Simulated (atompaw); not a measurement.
## Logarithmic derivatives: carbon (C), PAW (atompaw)

C, PAW, made with atompaw 4.2.0.5 (LDA (PW92), non-relativistic). Core [He], reference 2s2 2p2. Waves: 2s (bound): rc 2.85 bohr; 2s channel at 1.4 Ry: rc 2.85 bohr; 2p (bound): rc 2.85 bohr; 2p channel at 3.1 Ry: rc 2.85 bohr. Local part: troulliermartins scheme with l = 2 at -0.5 Ry, radius 2.45 bohr. Core correction: smooth core density matched at 2.05 bohr. Augmentation charge: besselshape compensation charge, radius 2.45 bohr; PAW radius 2.85 bohr; waves and projectors: custom rrkj gramschmidtortho.

The phase is arctan(r·u′/u) with u = r·R(r), unwrapped; energies in Ry, scanned from -3 to 5 Ry. A pole is an energy at which the radial function vanishes at the test radius. The pseudo phase is shifted by a multiple of π to meet the all-electron one at the reference energy, and phase errors are pseudo minus all-electron; the curves can meet again beyond the range given. Levels narrower than the energy grid can be missing from the lists of poles.

```
channel  radius (bohr)  reference energy (Ry)  poles, all-electron  poles, pseudo  unbroken range about the reference energy with phases within 0.05 rad  phase error 1 Ry above the reference energy (rad)
      s           2.85                  -1.00          -0.79, 3.69    -0.79, 3.56                                                              below 4.8                                             -0.002
      p           2.85                  -0.40          -0.12, 3.64    -0.12, 3.65                                                              below 0.9                                             +0.025
```

Phases in the s channel:

```
E (Ry)  all-electron  pseudo
 -3.00         1.345   1.344
 -2.76         1.331   1.330
 -2.52         1.315   1.313
 -2.28         1.293   1.291
 -2.04         1.263   1.261
 -1.80         1.217   1.215
 -1.56         1.131   1.129
 -1.32         0.883   0.879
 -1.08        -0.677  -0.678
 -0.84        -1.519  -1.520
 -0.60        -1.687  -1.688
 -0.36        -1.772  -1.774
 -0.12        -1.841  -1.843
  0.12        -1.912  -1.915
  0.36        -2.003  -2.005
  0.60        -2.135  -2.138
  0.84        -2.360  -2.363
  1.08        -2.780  -2.782
  1.32        -3.423  -3.423
  1.56        -3.947  -3.947
  1.80        -4.231  -4.233
  2.04        -4.388  -4.391
  2.28        -4.484  -4.488
  2.52        -4.550  -4.555
  2.76        -4.598  -4.604
  3.00        -4.635  -4.643
  3.24        -4.666  -4.675
  3.48        -4.692  -4.703
  3.72        -4.715  -4.729
  3.96        -4.736  -4.755
  4.20        -4.757  -4.780
  4.44        -4.777  -4.808
  4.68        -4.799  -4.840
  4.92        -4.822  -4.880
```

Timing: the atompaw run behind this took 0.36 s on one thread (processor not recorded).
